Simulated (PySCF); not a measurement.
Cl2, singlet, geometry from GFN2-xTB, with bond 1-2 at 1.5 times its length.

PySCF was given this input:
```python
from pyscf import gto, scf, dft

mol = gto.Mole()
mol.atom = '''
    Cl    0.00000000    0.00000000   -2.01685190
    Cl    0.00000000    0.00000000    1.00842595
'''
mol.basis = 'def2-sv(p)'
mol.verbose = 4
mol.build()

mf = dft.RKS(mol)
mf.xc = 'pbe0'
mf.kernel()
mo_i, mo_e, stable_i, stable_e = mf.stability(internal=True, external=True, return_status=True, nroots=6, tol=1e-6)
print('internally stable:', stable_i, ' externally stable:', stable_e)
if not stable_e:
    umf = mf.to_uhf() if not hasattr(mf, 'xc') else mf.to_uks()
    umf.scf_summary = {}
    umf.kernel(umf.make_rdm1(mo_e, umf.mo_occ))
```

Q: What does the restricted (RKS) step of this run give for the Mulliken (on the basis functions themselves) charges in atom order, number of basis functions, HOMO-LUMO gap, dipole moment, total energy, HOMO energy?

A: 
The Mulliken (on the basis functions themselves) charges in atom order comes out as Cl1 0.00, Cl2 0.00 and the number of basis functions is 36. The HOMO-LUMO gap is 2.09 eV and the dipole moment comes out as 0.00 D. The total energy comes out as -919.665284 Ha. The HOMO energy comes out as -9.52 eV. This restricted solution is not the lowest one: it is externally unstable, and the unrestricted step that follows ends on a broken-symmetry state at -919.682590 Ha, with <S^2> = 1.00 and a gap of 3.31 eV.
